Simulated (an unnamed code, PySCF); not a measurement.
Reaction R1 + R2 → P1, each structure at its B3LYP-D3(BJ)/def2-TZVP stationary point, reached from a drawn start (curvature not checked).
P1: C6H10 (SMILES C1=CCCCC1), charge 0, multiplicity 1.
R1: C4H6 (SMILES C=CC=C), charge 0, multiplicity 1.
R2: C2H4 (SMILES C=C), charge 0, multiplicity 1.

P less R. No zero-point or thermal terms. One arrangement of each flexible species, with no search for the lowest.

Frozen-core correlation throughout.

The values were computed with the unnamed code with Gaussian orbitals; PySCF for the D3/D4 terms. Each number belongs to the level named beside it.

The comparison value is -1.942 eV (CCSD(T)/cc-pVTZ). It is a level with limits of its own, not the exact answer.

Task: Order these levels by how close they come to the comparison value for the reaction energy, closest first: PBE0/def2-TZVPP, B3LYP-D3(BJ)/def2-TZVPP, HF/cc-pVTZ, HF/cc-pVQZ, PBE0-D4/def2-TZVPP. Give each level's value less the comparison value.

Result: PBE0/def2-TZVPP (-0.190 eV), B3LYP-D3(BJ)/def2-TZVPP (0.209 eV), PBE0-D4/def2-TZVPP (-0.321 eV), HF/cc-pVTZ (0.407 eV), HF/cc-pVQZ (0.430 eV)
